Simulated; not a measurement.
WO2(CH3)2 (C2H6O2W). The state is a triplet with charge 0. Geometry PBE0-D4/def2-SVP, that of the neutral singlet; atoms count from 1.

```xyz
11

W    -0.521    0.053   -0.587
O    -1.078    1.509   -1.272
O    -1.261   -1.271   -1.360
C    -1.063    0.023    1.450
H    -2.153    0.106    1.592
H    -0.585    0.871    1.971
H    -0.729   -0.924    1.910
C     1.561   -0.074   -0.890
H     1.943   -1.008   -0.441
H     2.059    0.790   -0.415
H     1.827   -0.075   -1.959
```

In the def2 sets W takes a core potential; there is no spin–orbit coupling. At PBE0-D4/def2-TZVP a singlet of charge 0 lies 4.10 eV below the triplet at the same geometry.

(1) Estimate the Mulliken populations from the PBE0/def2-TZVP orbitals of the program.

(2) Where does the spin sit?

(3) And the Mayer bond orders between bonded heavy atoms (over 0.3)?

Answers

(1) 
```csv
atom,charge (e),spin (α − β),d electrons
W1,1.15,0.74,3.78
O2,-0.36,0.62,–
O3,-0.36,0.62,–
C4,-0.69,-0.03,–
H5,0.15,0.03,–
H6,0.16,0.00,–
H7,0.16,0.00,–
C8,-0.69,-0.03,–
H9,0.16,0.00,–
H10,0.16,0.00,–
H11,0.15,0.03,–
```
Mulliken values and Mayer orders depend strongly on the basis.

(2) Summed by element: W 0.74, O 1.25, C -0.06, H 0.07, of 2 unpaired in all. Largest on single atoms: W1 0.74, O3 0.62, O2 0.62.

(3) W1–O2 1.68 (1.70 Å); W1–O3 1.68 (1.70 Å); W1–C4 0.98 (2.11 Å); W1–C8 0.98 (2.11 Å).
